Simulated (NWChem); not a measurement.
System: BH$_{4}$OCl; SMILES of its parts BCl.O

Here is an NWChem input.

```
start job
memory heap 200 mb stack 900 mb global 1100 mb
geometry units angstroms noautosym nocenter noautoz
  B      0.840554    -0.411776     0.000000
  H      1.424218    -0.621279    -1.039092
  H      1.424218    -0.621279     1.039092
  Cl    -0.119320     1.162380     0.000000
  O     -0.340422    -1.565664     0.000000
  H     -0.903619    -1.391556    -0.771090
  H     -0.903619    -1.391556     0.771090
end
basis spherical
  * library 6-31g*
end
dft
  xc hfexch
  iterations 150
  mulliken
end
task dft energy
esp
  recalculate
  probe 0.07
  range 0.3
  factor 1.0
  spacing 0.02
end
task esp
```

Parts of the log:

```
             Northwest Computational Chemistry Package (NWChem) 7.3.0
             --------------------------------------------------------

                             Geometry "geometry" -> ""
                             -------------------------

 Output coordinates in angstroms (scale by  1.889725989 to convert to a.u.)

  No.       Tag          Charge          X              Y              Z
 ---- ---------------- ---------- -------------- -------------- --------------
    1 B                    5.0000     0.84055400    -0.41177600     0.00000000
    2 H                    1.0000     1.42421800    -0.62127900    -1.03909200
    3 H                    1.0000     1.42421800    -0.62127900     1.03909200
    4 Cl                  17.0000    -0.11932000     1.16238000     0.00000000
    5 O                    8.0000    -0.34042200    -1.56566400     0.00000000
    6 H                    1.0000    -0.90361900    -1.39155600    -0.77109000
    7 H                    1.0000    -0.90361900    -1.39155600     0.77109000

 Effective nuclear repulsion energy (a.u.)      97.6546189433

  xc_inp: hfexch multiplicative factor not found.

                                 NWChem DFT Module
                                 -----------------

 Summary of "ao basis" -> "ao basis" (spherical)
 ------------------------------------------------------------------------------
       Tag                 Description            Shells   Functions and Types
 ---------------- ------------------------------  ------  ---------------------
 B                           6-31g*                  6       14   3s2p1d
 H                           6-31g*                  2        2   2s
 Cl                          6-31g*                  8       18   4s3p1d
 O                           6-31g*                  6       14   3s2p1d

            General Information
            -------------------
          SCF calculation type: DFT
          Wavefunction type:  closed shell.
          No. of atoms     :     7
          No. of electrons :    34
           Alpha electrons :    17
            Beta electrons :    17
          Charge           :     0
          Spin multiplicity:     1
          Use of symmetry is: off; symmetry adaption is: off
          Maximum number of iterations: 150
          AO basis - number of functions:    54
                     number of shells:    28
          Convergence on energy requested:  1.00D-06
          Convergence on density requested:  1.00D-05
          Convergence on gradient requested:  5.00D-04

              XC Information
              --------------
                     Hartree-Fock (Exact) Exchange  1.000

      Superposition of Atomic Density Guess
      -------------------------------------

 Sum of atomic energies:        -560.72395360

      Non-variational initial energy
      ------------------------------

 Total energy =    -561.719298
 1-e energy   =    -966.404079
 2-e energy   =     307.030162
 HOMO         =      -0.342880
 LUMO         =       0.089417

     ---------------------------------------------
      Total Density - Mulliken Population Analysis
     ---------------------------------------------

    Atom       Charge   Shell Charges
 -----------   ------   -------------------------------------------------------
    1 B    5     4.80   2.00  0.59  1.13  0.50  0.51  0.07
    2 H    1     1.04   0.51  0.53
    3 H    1     1.04   0.51  0.53
    4 Cl  17    17.43   2.00  2.00  5.98  1.39  3.75  0.55  1.74  0.01
    5 O    8     8.80   2.00  0.91  3.00  0.90  1.98  0.02
    6 H    1     0.45   0.35  0.10
    7 H    1     0.45   0.35  0.10

   convergence    iter        energy       DeltaE   RMS-Dens  Diis-err
 ---------------- ----- ----------------- --------- --------- ---------
 d= 0,ls=0.0,diis     1   -561.3253457201 -6.59D+02  9.04D-03  2.68D-01
 d= 0,ls=0.0,diis     2   -561.3680570771 -4.27D-02  2.39D-03  2.14D-02
 d= 0,ls=0.0,diis     3   -561.3712999660 -3.24D-03  8.82D-04  2.22D-03
 d= 0,ls=0.0,diis     4   -561.3717232403 -4.23D-04  2.42D-04  1.79D-04
 d= 0,ls=0.0,diis     5   -561.3717520623 -2.88D-05  1.01D-04  1.55D-05
  Resetting Diis
 d= 0,ls=0.0,diis     6   -561.3717556257 -3.56D-06  4.21D-05  1.47D-06
 d= 0,ls=0.0,diis     7   -561.3717560507 -4.25D-07  6.12D-06  7.08D-08

         Total DFT energy =     -561.371756050655
      One electron energy =     -968.453370280067
           Coulomb energy =      350.567095296023
    Exchange-Corr. energy =      -41.140100009960
 Nuclear repulsion energy =       97.654618943349

 Numeric. integr. density =        0.000000000000

                       DFT Final Molecular Orbital Analysis
                       ------------------------------------

 Vector   15  Occ=2.000000D+00  E=-4.791792D-01
              MO Center=  3.4D-01,  4.5D-01,  6.2D-14, r^2= 2.5D+00
   Bfn.  Coefficient  Atom+Function         Bfn.  Coefficient  Atom+Function
  ----- ------------  ---------------      ----- ------------  ---------------
    26      0.526932  4 Cl py                30      0.241534  4 Cl py
     3      0.222713  1 B  px                22     -0.206660  4 Cl py
     4     -0.202670  1 B  py                25     -0.192767  4 Cl px
    16      0.149381  2 H  s                 18      0.149381  3 H  s
    40      0.127457  5 O  py                15      0.119483  2 H  s

 Vector   16  Occ=2.000000D+00  E=-4.305725D-01
              MO Center= -6.5D-02,  9.7D-01, -1.2D-15, r^2= 1.7D+00
   Bfn.  Coefficient  Atom+Function         Bfn.  Coefficient  Atom+Function
  ----- ------------  ---------------      ----- ------------  ---------------
    25      0.609420  4 Cl px                29      0.357908  4 Cl px
    26      0.304348  4 Cl py                21     -0.237233  4 Cl px
    30      0.202367  4 Cl py                40      0.130464  5 O  py
    22     -0.118813  4 Cl py                44      0.105858  5 O  py
    42      0.097828  5 O  s                 16     -0.068025  2 H  s

 Vector   17  Occ=2.000000D+00  E=-4.012112D-01
              MO Center=  3.0D-01,  6.2D-01,  1.3D-14, r^2= 2.5D+00
   Bfn.  Coefficient  Atom+Function         Bfn.  Coefficient  Atom+Function
  ----- ------------  ---------------      ----- ------------  ---------------
    27      0.607038  4 Cl pz                31      0.382998  4 Cl pz
    23     -0.235055  4 Cl pz                 5     -0.215971  1 B  pz
    16      0.204438  2 H  s                 18     -0.204438  3 H  s
    15      0.145491  2 H  s                 17     -0.145491  3 H  s
     9     -0.058226  1 B  pz                52     -0.030857  6 H  s

 Vector   18  Occ=0.000000D+00  E= 1.472612D-01
              MO Center= -8.7D-01, -1.2D+00,  9.5D-14, r^2= 3.0D+00
   Bfn.  Coefficient  Atom+Function         Bfn.  Coefficient  Atom+Function
  ----- ------------  ---------------      ----- ------------  ---------------
    42      1.143328  5 O  s                 52     -0.922649  6 H  s
    54     -0.922649  7 H  s                  6      0.391221  1 B  s
    43     -0.386221  5 O  px                 8      0.179003  1 B  py
    39     -0.178669  5 O  px                28     -0.167782  4 Cl s
    29     -0.161653  4 Cl px                44      0.141431  5 O  py

 Vector   19  Occ=0.000000D+00  E= 2.289270D-01
              MO Center= -1.0D+00, -1.3D+00, -1.7D-13, r^2= 2.7D+00
   Bfn.  Coefficient  Atom+Function         Bfn.  Coefficient  Atom+Function
  ----- ------------  ---------------      ----- ------------  ---------------
    52      1.336685  6 H  s                 54     -1.336685  7 H  s
    45      0.790915  5 O  pz                41      0.334205  5 O  pz
    51      0.091022  6 H  s                 53     -0.091022  7 H  s
    27      0.088505  4 Cl pz                 9      0.087461  1 B  pz
    16      0.080650  2 H  s                 18     -0.080650  3 H  s

 Vector   20  Occ=0.000000D+00  E= 2.673339D-01
              MO Center=  6.8D-01, -4.9D-02,  4.8D-14, r^2= 3.9D+00
   Bfn.  Coefficient  Atom+Function         Bfn.  Coefficient  Atom+Function
  ----- ------------  ---------------      ----- ------------  ---------------
     8      1.407989  1 B  py                 6      0.985877  1 B  s
    28     -0.958970  4 Cl s                 30      0.760119  4 Cl py
    29     -0.660079  4 Cl px                43      0.367986  5 O  px
    52      0.334276  6 H  s                 54      0.334276  7 H  s
     4      0.303660  1 B  py                24     -0.228435  4 Cl s

     ---------------------------------------------
      Total Density - Mulliken Population Analysis
     ---------------------------------------------

    Atom       Charge   Shell Charges
 -----------   ------   -------------------------------------------------------
    1 B    5     4.74   2.00  0.53  1.35  0.35  0.43  0.09
    2 H    1     1.06   0.52  0.54
    3 H    1     1.06   0.52  0.54
    4 Cl  17    17.36   2.00  2.00  5.98  1.33  3.61  0.63  1.79  0.02
    5 O    8     8.82   2.00  0.90  2.93  0.98  1.99  0.03
    6 H    1     0.48   0.43  0.05
    7 H    1     0.48   0.43  0.05

     -------------------------------------------
      Total Density - Lowdin Population Analysis
     -------------------------------------------

    Atom       Charge   Shell Charges
 -----------   ------   -------------------------------------------------------
    1 B    5     5.24   1.98  0.43  1.25  0.40  0.99  0.19
    2 H    1     1.00   0.50  0.49
    3 H    1     1.00   0.50  0.49
    4 Cl  17    17.17   2.00  1.99  5.92  1.12  3.36  0.68  2.09  0.02
    5 O    8     8.35   1.99  0.86  2.79  0.68  1.99  0.04
    6 H    1     0.62   0.42  0.20
    7 H    1     0.62   0.42  0.20

     Multipole analysis of the density
     ---------------------------------

     L   x y z        total         alpha         beta         nuclear
     -   - - -        -----         -----         ----         -------
     0   0 0 0     -0.000000    -17.000000    -17.000000     34.000000

     1   1 0 0     -1.237757     -1.083895     -1.083895      0.930032
     1   0 1 0     -1.390361     -1.782338     -1.782338      2.174315
     1   0 0 1      0.000000      0.000000      0.000000      0.000000

     2   2 0 0    -18.953848    -28.031521    -28.031521     37.109194
     2   1 1 0      3.376623      0.044420      0.044420      3.287783
     2   1 0 1      0.000000      0.000000      0.000000      0.000000
     2   0 2 0    -20.840721    -96.254859    -96.254859    171.668998
     2   0 1 1     -0.000000     -0.000000     -0.000000      0.000000
     2   0 0 2    -18.970429    -15.464219    -15.464219     11.958009

                     NWChem Electrostatic Potential Fit Module
                     -----------------------------------------

 Atom parameters

 Number of atoms is                                    7
 Number of basis functions is                         54

 Grid parameters

 Maximum number of grid points is                  31324
 Number of grid points is                          31323
 Grid range                                     0.300000 nm
 Grid spacing                                   0.020000 nm
 Probe radius                                   0.070000 nm
 Atom radius factor                             1.000000

 Atomic radii

    1    0.100000
    5    0.158000
    8    0.136000
   17    0.169000
 FASTESP  F
  using M.O. file = ./job.movecs

    Atom              Coordinates                           Charge

                                                  ESP

    1 B     0.084055   -0.041178    0.000000    0.508474
    2 H     0.142422   -0.062128   -0.103909   -0.177707
    3 H     0.142422   -0.062128    0.103909   -0.178135
    4 Cl   -0.011932    0.116238    0.000000   -0.425741
    5 O    -0.034042   -0.156566    0.000000   -0.622447
    6 H    -0.090362   -0.139156   -0.077109    0.447163
    7 H    -0.090362   -0.139156    0.077109    0.448393
                                            ------------
                                                0.000000

 Dipole moment                                  1.853090

 Quadrupole moment Qxx                          6.739474
                   Qyy                        -12.612939
                   Qzz                          5.873466

 RMS deviation kJ/mol                           0.076366

 RRMS %                                        15.643926
```

Level: Hartree-Fock/6-31G* (spherical d). Coordinates come from a PBE0/def2-SVP optimisation.
